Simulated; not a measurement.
Ac29+, configuration [Kr] 4d10 4f14 (the NIST ground configuration). Method: scalar-relativistic Kohn-Sham, SCAN, spin-polarised, spherical densities, finite nucleus; meta-GGA in the generalised Kohn-Sham scheme; Fermi nuclear charge, rms radius 5.6697 fm; computed with a radial shooting solver on a logarithmic mesh with Libxc functionals.

Normalised radial functions P(r) = r R(r), r in bohr:

```
   r/bohr * 4s (the largest magnitude, 2.07, reaches the edge; | marks zero)
 0.000816                             |  *
  0.00092                             |  *
 0.001037                             |   *
  0.00117                             |   *
 0.001329                             |   *
 0.001499                             |   *
  0.00169                             |    *
 0.001905                             |    *
 0.002165                             |    *
 0.002442                             |     *
 0.002753                             |     *
 0.003104                             |     *
 0.003528                             |      *
 0.003977                             |      *
 0.004485                             |      *
 0.005056                             |      *
 0.005747                             |      *
 0.006479                             |      *
 0.007306                             |      *
 0.008237                             |      *
 0.009287                             |     *
  0.01056                             |    *
   0.0119                             |   *
  0.01342                             |  *
  0.01513                             |*
   0.0172                            *|
  0.01939                          *  |
  0.02186                        *    |
  0.02465                      *      |
  0.02801                    *        |
  0.03158                   *         |
  0.03561                  *          |
  0.04015                  *          |
  0.04563                   *         |
  0.05145                     *       |
  0.05801                        *    |
  0.06541                            *|
  0.07434                             |   *
  0.08382                             |       *
   0.0945                             |           *
   0.1066                             |              *
   0.1201                             |               *
   0.1365                             |             *
    0.154                             |         *
   0.1736                             |  *
   0.1957                        *    |
   0.2224               *             |
   0.2508        *                    |
   0.2828    *                        |
   0.3188  *                          |
   0.3624    *                        |
   0.4086       *                     |
   0.4606            *                |
   0.5194                 *           |
   0.5903                      *      |
   0.6656                         *   |
   0.7504                           * |
   0.8461                            *|
   0.9616                             *
    1.084                             *
    1.222                             *
```

4s: eigenvalue -2007.8 eV, 3 radial nodes at r = 0.0164, 0.0677, 0.181 bohr, <r> = 0.335 bohr, 90 % of the charge inside 0.478 bohr.

Timing: the calculation behind this took 0.18 s on one thread (processor not recorded).
